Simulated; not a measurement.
The numbers below are computed, except where a source is named.
Problem. Pu+, configuration [Rn] 5f7 (not the ground configuration). Code: a radial shooting solver on a logarithmic mesh with Libxc functionals. Model: scalar-relativistic Kohn-Sham, PBE, spin-polarised, spherical densities, finite nucleus; open shells are filled with parallel spins first (spin-orbit coupling, left out, can overturn this in heavy ions); Fermi nuclear charge, rms radius 5.8948 fm. Some entries of the table are withheld. Estimate them.

orbital,occ.,eigenvalue (eV),<1/r> (bohr^-1),<r^2> (bohr^2)
1s down,1,-122175.3,127.4,0.0002464
1s up,1,-122175.3,127.4,0.0002464
2s up,1,-23034.91,30.06,0.003670
2s down,1,-23034.90,30.06,0.003670
2p up,3,-19006.03,24.83,0.003316
2p down,3,-19006.02,24.83,0.003316
3s up,1,-5856.171,11.06,0.02350
3s down,1,-5855.572,11.06,0.02350
3p up,3,-4742.959,9.597,0.02540
3p down,3,-4742.332,9.598,0.02539
3d up,5,-3805.256,8.882,0.02119
3d down,5,-3804.770,8.883,0.02118
4s up,1,-1510.134,4.836,0.1079
4s down,1,-1509.747,4.835,0.1080
4p up,3,-1146.547,4.234,0.1266
4p down,3,-1146.229,4.233,0.1266
4d up,5,-790.4822,3.824,0.1378
4d down,5,-790.1327,3.824,0.1378
4f up,7,-417.1904,3.483,0.1354
4f down,7,-416.6216,3.483,0.1353
5s up,1,-338.0308,2.193,0.4584
5s down,1,-336.0846,2.200,0.4561
5p up,3,-224.7752,1.885,0.5857
5p down,3,-222.1660,1.893,0.5818
5d up,5,-108.2134,1.565,0.8144
5d down,5,-104.9179,1.574,0.8081
6s up,1,-52.3714,0.9239,2.278
6s down,1,-48.7840,0.9145,2.322
6p up,3,-26.3065,0.7171,3.652
6p down,3,-23.4818,0.7003,3.822
7s up,0,-7.9981,0.3177,17.31
6d up,0,-5.5570,(1),13.33
5f up,7,-5.3329,0.9283,3.034
7p up,0,-4.5171,0.2253,33.38

Solution. 
(1) 6d up <1/r> (bohr^-1): 0.3847

The calculation behind this took 0.36 s of wall time on one thread (processor not recorded).
